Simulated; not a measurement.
Reactions of `C[CH2][Cd][F]`.

Gas-phase electronic energies from the program, PBE0-D4/def2-TZVP geometries. CBS: MP2 limit from def2 TZ/QZ plus the TZ coupled-cluster correction, frozen cores. This one scheme is used for every species. def2 core potentials past Kr. For Cd, Ga, Te outer-core shells are correlated without core-valence functions, which leaves a few kJ/mol of doubt a bond. Scalar relativity is left out up to krypton. One conformer a species, not always the lowest.

(1) Order these by ΔE at CCSD(T)/CBS, lowest first. (Estimate.)
A. `C[CH2][Cd][F]` + `O[SiH3]` → `[F][Cd][O][SiH3]` + `CC`
B. `C[CH2][Cd][F]` + `OC(F)[TeH]` → `COC(F)[TeH]` + `[CH3][Cd][F]`
C. `C[CH2][Cd][F]` + CH₃SH → `C[S][Cd][F]` + `CC`
D. `C[CH2][Cd][F]` + `C[NH][GaH2]` → `C[N](C)[GaH2]` + `[CH3][Cd][F]`
E. `C[CH2][Cd][F]` + H₂O → `[OH][Cd][F]` + `CC`

Largest T1 diagnostic: 0.017, for `[OH][Cd][F]`.

Results:

(1) C (-1.00 eV), A (-0.36 eV), E (-0.14 eV), D (+0.09 eV), B (+0.33 eV).

Wall times of runs on species here: PBE0-D4/def2-TZVP vibrational analysis (13 runs), 0.8 s to 2.8 min each. They ran on 2 to 4 threads of various AMD EPYC, Arm Neoverse and Intel Xeon processors (where recorded). Some shared hosts; development build.
